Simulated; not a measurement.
Reactions of `[SiH3][Te]CCl`.

Computed with an electronic-structure code on PBE0-D4/def2-TZVP structures; ΔE is electronic, products minus reactants. CCSD(T)/CBS is the MP2 limit (def2-TZVPP, def2-QZVPP) plus CCSD(T) − MP2 in def2-TZVPP, frozen cores. This one scheme is used for every species. Elements past krypton have def2 core potentials. For Ge, Te outer-core shells are correlated without core-valence functions, which leaves a few kJ/mol of doubt a bond. Scalar relativity is left out up to krypton. Each species was taken in one conformer, which may not be the lowest.

Problem. Order these by ΔE at CCSD(T)/CBS, lowest first. (Estimate.)
A. `[SiH3][Te]CCl` + `C[SiH2]C` → `C[SiH2]CCCl` + `[SiH3][TeH]`
B. `[SiH3][Te]CCl` + `CBS` → `CB(S)CCl` + `[SiH3][TeH]`
C. `[SiH3][Te]CCl` + `[OH][GeH2][O][SiH3]` → `[SiH3][O][GeH2][O][SiH3]` + `ClC[TeH]`
D. `[SiH3][Te]CCl` + `[SiH3]BCl` → `[SiH3][SiH2]BCl` + `ClC[TeH]`
E. `[SiH3][Te]CCl` + `OCCO` → `OCCO[SiH3]` + `ClC[TeH]`
F. `[SiH3][Te]CCl` + `N[SiH](N)N` → `N[SiH](N)N[SiH3]` + `ClC[TeH]`

Solution. B (-12.4 kcal/mol), C (-9.7 kcal/mol), E (-6.8 kcal/mol), A (-1.0 kcal/mol), F (+1.1 kcal/mol), D (+12.0 kcal/mol).

Largest T1 diagnostic: 0.014, for `[SiH3][SiH2]BCl`.

Wall-clock times of runs on species here: CCSD(T)/def2-TZVPP single point (15 runs), 2.2 s to 17 min each. They ran on 2 to 8 threads of various AMD EPYC and Arm Neoverse processors (where recorded), plus one NVIDIA H100 GPU for 2 of the runs. Some shared hosts and GPUs; development build.
